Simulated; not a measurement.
Compare A (`N[C@@H]1N[Si@@H](O)S1`) with its isomer B (`N=C[Si](N)(O)S`).

Program: an electronic-structure code. Geometries: PBE0-D4/def2-TZVP. ΔE: electronic, gas phase. CBS: MP2 limit from def2 TZ/QZ plus the TZ coupled-cluster correction, frozen cores. DFT in def2-TZVPP. B3LYP here is the variant with VWN-RPA as its local correlation; programs differ in this. One conformer a species, not always the lowest.

**Question.** Which isomer does CCSD(T)/CBS put lower? Give the gap. (An estimate is asked.)

**Answer.** The program gave: B, by 6.8 kcal/mol.

**Question.** Give E(B) − E(A) in kcal/mol with B3LYP-D4, r2SCAN-D4, CCSD(T)/def2-TZVPP, PBE0-D4, HF/def2-TZVPP, CCSD/def2-TZVPP, PBE-D4. (An estimate is asked.)

**Answer.** The calculation gave: B3LYP-D4 -8.0, r2SCAN-D4 -4.8, CCSD(T)/def2-TZVPP -7.6, PBE0-D4 -2.3, HF/def2-TZVPP -10.6, CCSD/def2-TZVPP -8.0, PBE-D4 -3.5. None reverses the order clearly.

Largest T1 diagnostic: 0.012.

From PBE to PBE0 (25 % exact exchange), in def2-TZVPP and without D4, E(B) − E(A) moves by +1.2 kcal/mol. In def2-TZVPP, CCSD(T) changes the Hartree–Fock value by +3.0 kcal/mol (the triples alone add +0.4 kcal/mol) and MP2 changes it by +6.0 kcal/mol.

Wall times of runs on species here (12 atoms): PBE-D4/def2-TZVPP single point (2 runs), 2.7 to 3 s each; PBE0-D4/def2-TZVP relaxation (2 runs), 23 to 31 s each. They ran on one NVIDIA H100 GPU, with 2 threads of AMD EPYC 7R13. The hosts and some GPUs were shared with other jobs. The program was a development build.
